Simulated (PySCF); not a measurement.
Species: C7H15NO.
Structure used (PBE0-D3(BJ)/def2-SVP), in Å, numbered top down from 1:
```xyz
24
C7H15NO angstrom
C     -3.3775    0.6016   -0.2918
C     -2.1473   -0.1712   -0.7392
C     -0.9266    0.0801    0.1335
C      0.2998   -0.7029   -0.3239
N      1.4668   -0.5236    0.5097
C      1.5479   -1.3277    1.7048
C      2.4440    0.4098    0.2740
C      2.3056    1.2480   -0.9801
O      3.3920    0.5599    1.0225
H     -3.1951    1.6880   -0.3104
H     -4.2426    0.3981   -0.9406
H     -3.6634    0.3346    0.7382
H     -1.9055    0.0898   -1.7852
H     -2.3711   -1.2529   -0.7474
H     -1.1589   -0.1814    1.1805
H     -0.6845    1.1575    0.1387
H      0.5421   -0.4372   -1.3631
H      0.0595   -1.7806   -0.3425
H      0.6838   -1.1550    2.3686
H      2.4657   -1.0525    2.2375
H      1.5803   -2.4017    1.4539
H      3.1015    2.0004   -0.9550
H      2.4304    0.6328   -1.8848
H      1.3306    1.7520   -1.0481
```

The calculation used PBE0-D3(BJ)/def2-SVP geometry optimisation, gas phase in PySCF.

Masses are those of the commonest isotopes; rigid-rotor values at the optimised geometry. The values belong to one conformer with, in the numbering `[CH3:1][CH2:2][CH2:3][CH2:4][N:5]([CH3:6])[C:7]([CH3:8])=[O:9]`, C1–C2–C3–C4 180°, C2–C3–C4–N5 -178°, C3–C4–N5–C6 83°, C4–N5–C7–C8 -3°.

Task: Give the principal moments of inertia and the rotational constants in cm⁻¹.

Result: Ia = 168.41, Ib = 678.48, Ic = 772.99 u·Å²; 505379 MHz·u·Å²/I gives 3001, 744.9 and 653.8 MHz, that is A = 0.10010, B = 0.02485, C = 0.02181 cm⁻¹.

Task: What kind of rotor is it?

Result: A near-prolate asymmetric top; Ray's κ = -0.922.

Task: What does the inertial defect say?

Result: Not planar: Δ = Ic − Ia − Ib = -73.90 u·Å². For a rigid frame Δ = −2 Σ m c², so Σ m c² = 36.95 u·Å² lies off the ab plane: 14.81 from hydrogen and 22.14 from heavier atoms. The atom farthest from that plane is 1.53 Å away.

Task: Give the other two planar moments, Paa and Pbb, and the rms extents of the mass along the axes.

Result: Paa = Σ m a² = (Ib + Ic − Ia)/2 = 641.53 and Pbb = Σ m b² = (Ia + Ic − Ib)/2 = 131.46 u·Å². With the mass M = 129.12 u, the rms extents √(P/M) along a, b and c are 2.23, 1.01, 0.53 Å.

Task: List the rotational levels J(Ka,Kc) to J = 3 (MHz).

Result: Above 0(0,0):
J = 1: 1(0,1) 1399, 1(1,1) 3655, 1(1,0) 3746
J = 2: 2(0,2) 4193, 2(1,2) 6361, 2(1,1) 6634, 2(2,1) 13403, 2(2,0) 13405
J = 3: 3(0,3) 8379, 3(1,3) 10419, 3(1,2) 10965, 3(2,2) 17599, 3(2,1) 17612, 3(3,1) 29108, 3(3,0) 29108

Task: Predict some low-J microwave lines.

Result: The dipole components are |μa| = 3.62 D, |μb| = 0.01 D, |μc| = 1.40 D. The squared components, which scale the intensities, stand as 1.00 : 0.00 : 0.15 (a : b : c). Some of the stronger lines:

| type | branch | J(Ka,Kc) | MHz | lower level (cm⁻¹) |
| --- | --- | --- | --- | --- |
| a | Q | 4(1,3) ← 4(1,4) | 910 | 0.528 |
| c | Q | 4(1,4) ← 4(0,4) | 1880 | 0.465 |
| c | Q | 3(1,3) ← 3(0,3) | 2040 | 0.279 |
| c | Q | 2(1,2) ← 2(0,2) | 2168 | 0.140 |
| c | Q | 1(1,1) ← 1(0,1) | 2256 | 0.047 |
| c | R | 1(1,0) ← 0(0,0) | 3746 | 0.000 |
| a | R | 3(1,3) ← 2(1,2) | 4058 | 0.212 |
| a | R | 3(2,2) ← 2(2,1) | 4196 | 0.447 |
| c | R | 2(1,1) ← 1(0,1) | 5236 | 0.047 |
| a | R | 4(1,4) ← 3(1,3) | 5407 | 0.348 |
| a | R | 4(0,4) ← 3(0,3) | 5568 | 0.279 |
| a | R | 4(3,1) ← 3(3,0) | 5600 | 0.971 |
| a | R | 4(2,2) ← 3(2,1) | 5619 | 0.587 |
| c | Q | 3(2,2) ← 3(1,2) | 6633 | 0.366 |
| c | Q | 2(2,1) ← 2(1,1) | 6768 | 0.221 |
| c | R | 2(2,1) ← 1(1,1) | 9748 | 0.122 |
| c | Q | 4(3,2) ← 4(2,2) | 11477 | 0.775 |
| c | Q | 3(3,1) ← 3(2,1) | 11496 | 0.587 |
| c | R | 3(3,1) ← 2(2,1) | 15706 | 0.447 |
| c | R | 4(3,1) ← 3(2,1) | 17097 | 0.587 |
| c | R | 4(4,0) ← 3(3,0) | 21706 | 0.971 |
| c | R | 4(4,1) ← 3(3,1) | 21707 | 0.971 |

Task: Estimate the classical rotational partition function at 10 K, 100 K and 298.15 K.

Result: Point group C1, symmetry number σ = 1; q = (√π/σ)·√((kT/h)³/(ABC)), k/h = 20836.6 MHz/K: 4410 at 10 K, 139000 at 100 K, 718000 at 298.15 K.

No PBE0-D3(BJ)/def2-SVP frequencies stand behind this structure, so it isn't proved a minimum. No vibrational averaging or centrifugal distortion is included, and the geometry carries the error of its method. A rigid rotor knows nothing of internal rotation, which can split or shift real lines. Quadrupole hyperfine structure (14N) is left out.

The PBE0-D3(BJ)/def2-SVP geometry optimisation behind this (24 atoms in its input) needed 8.5 min of wall time on one thread of AMD EPYC, with a peak memory of 0.88 GiB. The host was shared, so the time is rough.
